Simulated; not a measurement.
Results of a calculation; reference values are marked as such.
Question: Level of theory: non-relativistic Kohn-Sham, PBE, spin-polarised, spherical densities, point nucleus; open shells are filled with parallel spins first (spin-orbit coupling, left out, can overturn this in heavy ions) (a radial shooting solver on a logarithmic mesh with Libxc functionals). Response by self-consistent Sternheimer equations with the Hartree and adiabatic LDA kernel. For heavy and open-shell atoms this level of theory can miss by tens of per cent. Estimate the static dipole polarisabilities of Rn2+ ([Hg] 6p4) and Sr ([Kr] 5s2) and the C6 coefficients of the three pairs.

Answer: alpha = 17.07 and 198.3 bohr^3; C6 = 148.3 (Rn2+-Rn2+), 500.1 (Rn2+-Sr), 3187 (Sr-Sr) hartree bohr^6.

Time and hardware: of two timed runs behind this, the shorter took 0.91 s of wall time and the longer 2.4 s, on one thread (processor not recorded).
